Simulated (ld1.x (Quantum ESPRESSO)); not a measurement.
Transferability test, TM potential for Ca

calcium, norm-conserving Troullier–Martins (Kleinman–Bylander form), made with ld1.x (Quantum ESPRESSO) 7.5 (PBE, scalar-relativistic). Core [Ne], reference 3s2 3p6 3d0 4s0.5 4p0 (charge +1.5). Waves: 3p (bound): rc 1.68 bohr; 3d (bound, empty): rc 2.45 bohr; 3s (bound): rc 1.15 bohr. Local part: the s channel. Core correction: a·sin(br)/r model core, default radius (core density twice the valence density).

Occupied shells without a wave of their own: 4s. They enter only through the test configuration that unscreens the potential, and ld1.x also counts them in the model core charge.

Energies are relative to the spin-unpolarised reference configuration 3s2 3p6 3d0 4s0.5 4p0; without spin polarisation the order of configurations can differ from experiment.

ld1.x takes every shell without a wave as core, so the model core holds the 4s electrons as well and exchange and correlation see them twice. This cancels in the reference configuration, but the file is broken for other ones, and its errors say nothing about a proper core correction.

```json
{"valence configuration": "3s2 3p6 3d0 4s2 4p0", "charge": "0", "ΔE all-electron (eV)": "-11.493", "error AE − PS (meV)": "-142"}
{"valence configuration": "3s2 3p6 3d0 4s1 4p0", "charge": "+1", "ΔE all-electron (eV)": "-5.184", "error AE − PS (meV)": "-1.0"}
{"valence configuration": "3s2 3p6 3d0 4s0 4p0", "charge": "+2", "ΔE all-electron (eV)": "6.637", "error AE − PS (meV)": "-52"}
{"valence configuration": "3s2 3p6 3d0 4s1 4p1", "charge": "0", "ΔE all-electron (eV)": "-9.071", "error AE − PS (meV)": "-175"}
{"valence configuration": "3s2 3p6 3d0 4s0 4p2", "charge": "0", "ΔE all-electron (eV)": "-6.542", "error AE − PS (meV)": "-236"}
{"valence configuration": "3s2 3p6 3d1 4s0 4p0", "charge": "+1", "ΔE all-electron (eV)": "-3.804", "error AE − PS (meV)": "+31"}
{"valence configuration": "3s2 3p6 3d0.5 4s1.5 4p0", "charge": "0", "ΔE all-electron (eV)": "-10.440", "error AE − PS (meV)": "-110"}
```

Levels in the configuration 3s2 3p6 3d0 4s1 4p1:

| level | all-electron (eV) | pseudo (eV) |
| --- | --- | --- |
| 3s | -48.454 | -48.389 |
| 3p | -29.352 | -29.286 |
| 4s | -4.419 | -4.269 |
| 4p | -1.941 | -1.742 |

Timing: the run behind this took 1.3 s of wall time on one thread (processor not recorded).
